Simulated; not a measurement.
Start from `C[S][Mg][Cl]` and change one element to get `C[S][Zn][Cl]`.

PBE0-D4/def2-TZVP geometries, multiplicity 1. Each molecule was computed in one conformer, which needn't be the lowest.

Scalar relativity is left out up to krypton.

| property | `C[S][Mg][Cl]` |
| --- | --- |
| LUMO energy (ωB97M-V/def2-TZVPP) / eV | -0.12 |
| HOMO energy (B3LYP/def2-TZVPP) / eV | -6.57 |
| LUMO energy (PBE/def2-TZVPP) / eV | -2.19 |
| size of the dipole moment (B3LYP/def2-TZVPP) / D | 1.70 |
| HOMO energy (ωB97M-V/def2-TZVPP) / eV | -8.98 |
| LUMO energy (PBE0/def2-TZVPP) / eV | -1.49 |

Question: What does the change do to each property? (An estimate is asked.)

Answer: The calculation gave: 
```
                                        property  `C[S][Zn][Cl]`  shift
           LUMO energy (ωB97M-V/def2-TZVPP) / eV            0.52   0.64
             HOMO energy (B3LYP/def2-TZVPP) / eV           -6.86  -0.29
               LUMO energy (PBE/def2-TZVPP) / eV           -2.01   0.18
size of the dipole moment (B3LYP/def2-TZVPP) / D            2.14   0.44
           HOMO energy (ωB97M-V/def2-TZVPP) / eV           -9.26  -0.28
              LUMO energy (PBE0/def2-TZVPP) / eV           -1.15   0.34
```

With PBE0 the HOMO falls by 0.28 eV and the LUMO rises by 0.34 eV, so the gap widens by about 0.62 eV. PBE moves the HOMO by -0.27 eV and ωB97M-V by -0.28 eV. Dipoles are sizes alone; their direction can turn.

B3LYP here is the variant with VWN-RPA as its local correlation; programs differ in this.

Positive LUMOs are unbound, so they and the gaps depend on the basis.

Wall times of runs on species here (7 atoms): PBE0-D4/def2-TZVPP single point (2 runs), 2 to 5.5 s each; B97M-V/def2-TZVPP single point (2 runs), 4.2 to 18 s each; wB97M-V/def2-TZVPP single point (2 runs), 6 to 24 s each; PBE0-D4/def2-TZVP relaxation (2 runs), 20 to 35 s each; PBE0-D4/def2-TZVP vibrational analysis (2 runs), 54 s to 2.8 min each. They ran on 2 to 4 threads of Intel Xeon 6975P-C (where recorded). Some hosts were shared, so the times are rough. The program was a development build.
